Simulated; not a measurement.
Species: the phosphorus ion P7+. Configuration: [He] 2s1.5 2p4.5 (fractional occupations, a model configuration).

Calculated with a radial shooting solver on a logarithmic mesh with Libxc functionals: scalar-relativistic Kohn-Sham, BLYP, spin-polarised, spherical densities, point nucleus; open shells are filled with parallel spins first.

Energy parts (eV):
total: -8624.736
kinetic: 8657.959
electron-nucleus: -19168.406
Hartree: 2389.524
exchange-correlation: -503.814

Orbitals (lengths in bohr, moments of r in powers of bohr; r(90%) holds 90 % of the orbital's charge):
| orbital | occ. | eigenvalue (eV) | r(90%) | <r^2> |
|---|---|---|---|---|
| 1s up | 1 | -2283.185 | 0.185 | 0.01440 |
| 1s down | 1 | -2279.048 | 0.185 | 0.01437 |
| 2s up | 1 | -339.3806 | 0.757 | 0.2812 |
| 2s down | 0.5 | -330.9279 | 0.765 | 0.2861 |
| 2p up | 3 | -294.3593 | 0.723 | 0.2388 |
| 2p down | 1.5 | -285.4138 | 0.733 | 0.2444 |
| 3s up | 0 | -116.7341 | 1.89 | 1.936 |
| 3s down | 0 | -115.0763 | 1.91 | 1.982 |
| 3p up | 0 | -104.4929 | 1.95 | 2.013 |
| 3p down | 0 | -102.8617 | 1.98 | 2.070 |

The highest occupied level is 2p down at -285.41 eV. Spin moment in Bohr magnetons: 2.

Cost: the calculation behind this took 0.12 s of wall time on one thread (processor not recorded).
